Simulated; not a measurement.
The numbers below are computed, except where a source is named.
The mean radii <r> (bohr) of the occupied orbitals of an atom or ion are listed with their occupations. Level of theory: Dirac Kohn-Sham, BLYP, spin-unpolarised, spherical densities, finite nucleus; Fermi nuclear charge, rms radius of each element as measured or else 0.836 A^(1/3) + 0.57 fm (a radial shooting solver on a logarithmic mesh with Libxc functionals).

| orbital | occ. | <r> |
|---|---|---|
| 1s1/2 | 2 | 0.01125 |
| 2s1/2 | 2 | 0.04625 |
| 2p1/2 | 2 | 0.03662 |
| 2p3/2 | 4 | 0.04863 |
| 3s1/2 | 2 | 0.1214 |
| 3p1/2 | 2 | 0.1130 |
| 3p3/2 | 4 | 0.1344 |
| 3d3/2 | 4 | 0.1151 |
| 3d5/2 | 6 | 0.1211 |
| 4s1/2 | 2 | 0.2611 |
| 4p1/2 | 2 | 0.2574 |
| 4p3/2 | 4 | 0.2975 |
| 4d3/2 | 4 | 0.2901 |
| 4d5/2 | 6 | 0.3013 |
| 4f5/2 | 6 | 0.2821 |
| 4f7/2 | 8 | 0.2874 |
| 5s1/2 | 2 | 0.5230 |
| 5p1/2 | 2 | 0.5351 |
| 5p3/2 | 4 | 0.6138 |
| 5d3/2 | 4 | 0.6559 |
| 5d5/2 | 6 | 0.6799 |
| 6s1/2 | 2 | 1.042 |
| 6p1/2 | 2 | 1.103 |
| 5f5/2 | 6 | 0.7980 |
| 5f7/2 | 1 | 0.8117 |
| 6p3/2 | 4 | 1.256 |

Name the element and its charge. Open shells, if any, fill j = l - 1/2 first.

Answer. Z = 104, rutherfordium, charge +11: Rf11+ in [Rn] 5f7. The 1s radius gives Z: for a bare nucleus <r> = (2 gamma + 1)/(2Z) with gamma = sqrt(1 - (Z/c)^2), 0.01107 bohr for Z = 104, and screening makes it slightly larger (0.01125 here). The occupations add up to 93, and the charge is Z minus that.

Run time: the calculation behind this needed 0.24 s on one thread (processor not recorded).
